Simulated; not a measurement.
Program: an electronic-structure code.

The input (input.yaml):

```yaml
crystal:
  periodic: [false, false, false]
  atoms:
    - { symbol: F, position_ang: [-1.4719, 2.2801, 0.1367] }
    - { symbol: C, position_ang: [-0.5539, 1.3875, 0.4295] }
    - { symbol: Si, position_ang: [-1.2344, -0.3202, 0.0553] }
    - { symbol: Se, position_ang: [0.4186, -1.8761, 0.6725] }
    - { symbol: P, position_ang: [1.6941, -1.3035, -1.0933] }
    - { symbol: H, position_ang: [-0.2893, 1.4823, 1.5045] }
    - { symbol: H, position_ang: [0.3795, 1.585, -0.1801] }
    - { symbol: H, position_ang: [-2.3951, -0.522, 0.8348] }
    - { symbol: H, position_ang: [-1.4956, -0.4288, -1.3233] }
    - { symbol: H, position_ang: [2.2596, -0.1498, -0.3601] }
    - { symbol: H, position_ang: [2.7538, -2.1916, -0.656] }
magnetization:
  spin_polarized: true
  initial_magnetization: 1
basis:
  gaussian: { orbitals: def2-SVP }
hamiltonian:
  xc: pbe
  dispersion: d4
neb:
  order_check: false
  images: 5
  f_tol: 0.05
  max_iterations: 8
  final_atoms:
    - { symbol: F, position_ang: [-1.4719, 2.2801, 0.1367] }
    - { symbol: C, position_ang: [-0.5539, 1.3875, 0.4295] }
    - { symbol: Si, position_ang: [-1.2344, -0.3202, 0.0553] }
    - { symbol: Se, position_ang: [-3.39059, -0.02706, -0.8386] }
    - { symbol: P, position_ang: [-4.20781, 0.55039, 1.1792] }
    - { symbol: H, position_ang: [-0.2893, 1.4823, 1.5045] }
    - { symbol: H, position_ang: [0.3795, 1.585, -0.1801] }
    - { symbol: H, position_ang: [-0.39962, -0.93629, -0.90342] }
    - { symbol: H, position_ang: [-1.31316, -1.06471, 1.24696] }
    - { symbol: H, position_ang: [-3.75649, 1.94839, 1.00514] }
    - { symbol: H, position_ang: [-5.51186, 0.8253, 0.60754] }
  initial_path:
    images:
      - { positions_ang: [[-1.4719, 2.2801, 0.1367], [-0.5539, 1.3875, 0.4295], [-1.2344, -0.3202, 0.0553], [0.4186, -1.8761, 0.6725], [1.6941, -1.3035, -1.0933], [-0.2893, 1.4823, 1.5045], [0.3795, 1.585, -0.1801], [-2.3951, -0.522, 0.8348], [-1.4956, -0.4288, -1.3233], [2.2596, -0.1498, -0.3601], [2.7538, -2.1916, -0.656]] }
      - { positions_ang: [[-1.30929217, 2.10657063, 0.5946364], [-0.55883339, 1.397112, 0.39054767], [-1.23786442, -0.30871988, 0.00563372], [0.37796205, -1.87058197, 0.69221525], [1.71800744, -1.32145224, -1.02886641], [-0.01206731, 1.45966399, 1.10419418], [-0.0550769, 1.78211253, -0.2692404], [-2.42547843, -0.49606926, 0.74369908], [-1.45045849, -0.42692141, -1.37871253], [2.26525802, -0.16576472, -0.28561605], [2.7532436, -2.21304967, -0.54799091]] }
      - { positions_ang: [[-1.14668435, 1.93304126, 1.0525728], [-0.56376678, 1.40672401, 0.35159534], [-1.24132883, -0.29723977, -0.04403255], [0.33732411, -1.86506393, 0.7119305], [1.74191488, -1.33940449, -0.96443282], [0.26516539, 1.43702799, 0.70388835], [-0.4896538, 1.97922506, -0.3583808], [-2.45585686, -0.47013852, 0.65259817], [-1.40531699, -0.42504282, -1.43412506], [2.27091603, -0.18172944, -0.21113211], [2.7526872, -2.23449934, -0.43998182]] }
      - { positions_ang: [[-0.98407652, 1.7595119, 1.5105092], [-0.56870017, 1.41633601, 0.31264301], [-1.24479325, -0.28575965, -0.09369883], [0.29668616, -1.8595459, 0.73164575], [1.76582233, -1.35735673, -0.89999923], [0.54239808, 1.41439198, 0.30358253], [-0.9242307, 2.17633759, -0.4475212], [-2.4862353, -0.44420778, 0.56149725], [-1.36017548, -0.42316423, -1.4895376], [2.27657405, -0.19769417, -0.13664816], [2.7521308, -2.25594901, -0.33197272]] }
      - { positions_ang: [[-1.14668435, 1.93304126, 1.0525728], [-0.56376678, 1.40672401, 0.35159534], [-1.24132883, -0.29723977, -0.04403255], [-0.93240589, -1.24871727, 0.2082305], [-0.22538845, -0.72144116, -0.20693282], [0.26516539, 1.43702799, 0.70388835], [-0.4896538, 1.97922506, -0.3583808], [-1.79069686, -0.60823519, 0.0731915], [-1.34450365, -0.63701282, -0.57737173], [0.2655527, 0.51766722, 0.24394789], [-0.0025328, -1.22886601, -0.01880182]] }
      - { positions_ang: [[-1.30929217, 2.10657063, 0.5946364], [-0.55883339, 1.397112, 0.39054767], [-1.23786442, -0.30871988, 0.00563372], [-2.16149795, -0.63788863, -0.31518475], [-2.21659922, -0.08552558, 0.48613359], [-0.01206731, 1.45966399, 1.10419418], [-0.0550769, 1.78211253, -0.2692404], [-1.09515843, -0.77226259, -0.41511425], [-1.32883183, -0.85086141, 0.33479413], [-1.74546865, 1.23302861, 0.62454395], [-2.7571964, -0.201783, 0.29436909]] }
      - { positions_ang: [[-1.4719, 2.2801, 0.1367], [-0.5539, 1.3875, 0.4295], [-1.2344, -0.3202, 0.0553], [-3.39059, -0.02706, -0.8386], [-4.20781, 0.55039, 1.1792], [-0.2893, 1.4823, 1.5045], [0.3795, 1.585, -0.1801], [-0.39962, -0.93629, -0.90342], [-1.31316, -1.06471, 1.24696], [-3.75649, 1.94839, 1.00514], [-5.51186, 0.8253, 0.60754]] }
```

Launched with:

```bash
$ dft run input.yaml --threads 2 --pin off --max-ram 3072MiB --backend cpu --events-out ev --progress --plain --runs-dir out
```

Problem. Does this input run?

Solution. The program refused the input.

```
Error: a molecule whose nuclei and cores have a total charge of 84 cannot have a net charge of 0 together with 1 unpaired electrons
```

Time and hardware: the PBE-D4/def2-SVP path search behind this (11 atoms in its input) lasted 0.02 s of wall time on 2 threads of Intel Xeon 6975P-C (Granite Rapids). The host was shared, and the program was a development build.
